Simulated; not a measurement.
Results of a calculation; reference values are marked as such.
Species: Ac. Configuration: [Rn] 7s2 7p1 (not the ground configuration).

Code: a radial shooting solver on a logarithmic mesh with Libxc functionals. Model: Dirac Kohn-Sham, RPBE, spin-unpolarised, spherical densities, finite nucleus; open shells fill j = l - 1/2 first; Fermi nuclear charge, rms radius 5.6697 fm.

Energy parts (hartree):
part                       energy
total                 -25774.0921
kinetic                31003.5518
electron-nucleus      -66006.9231
Hartree                 9680.2194
exchange-correlation    -450.9401

Orbitals (lengths in bohr, moments of r in powers of bohr; r(max) is where P^2 peaks; r(90%) holds 90 % of the orbital's charge):
orbital  occ.  eigenvalue (hartree)    r(max)  r(90%)      <r^2>
1s1/2       2             -3923.435  0.008616  0.0265  0.0002874
2s1/2       2             -723.6572   0.05105  0.0938   0.004257
2p1/2       2             -697.5586   0.03672  0.0815   0.002951
2p3/2       4             -578.1509   0.04527  0.0945   0.004120
3s1/2       2             -180.4793    0.1438   0.228    0.02752
3p1/2       2             -168.5090    0.1334   0.220    0.02479
3p3/2       4             -141.2441    0.1504   0.244    0.03097
3d3/2       4             -121.8654    0.1160   0.219    0.02335
3d5/2       6             -116.2394    0.1206   0.226    0.02500
4s1/2       2             -44.88876    0.3210   0.484     0.1288
4p1/2       2             -39.52916    0.3172   0.488     0.1290
4p3/2       4             -32.54611    0.3507   0.538     0.1575
4d3/2       4             -23.89160    0.3393   0.550     0.1587
4d5/2       6             -22.59663    0.3491   0.566     0.1680
4f5/2       6             -11.25727    0.3000   0.587     0.1665
4f7/2       8             -10.93112    0.3043   0.595     0.1714
5s1/2       2              -9.67400    0.6755    1.01     0.5720
5p1/2       2              -7.65485    0.6980    1.07     0.6287
5p3/2       4              -6.09061    0.7700    1.18     0.7698
5d3/2       4              -3.13867    0.8439    1.38      1.016
5d5/2       6              -2.91207    0.8684    1.43      1.080
6s1/2       2              -1.55317     1.466    2.27      2.858
6p1/2       2              -0.99106     1.612    2.58      3.632
6p3/2       4              -0.74082     1.802    2.92      4.624
6d3/2       0              -0.13447     2.496    5.01      12.32
6d5/2       0              -0.11831     2.612    5.29      13.69
7s1/2       2              -0.17641     3.712    6.07      19.84
7p1/2       1              -0.08155     4.550    7.91      32.51
7p3/2       0              -0.05991     5.088    9.08      42.42

The highest occupied level is 7p1/2 at -2.219 eV. The configuration is held as typed, so some empty levels lie below it. The density falls to 0.001 e/bohr^3 at r = 5.79 bohr. The electron density at the nucleus is 4.85e+06 e/bohr^3. Summed over all electrons, <r^2> = 125.4 bohr^2, which gives a Langevin (diamagnetic) susceptibility term of -99.3 x 10^-6 cm^3/mol.

Time and hardware: the calculation behind this needed 0.22 s (wall time) on one thread (processor not recorded).
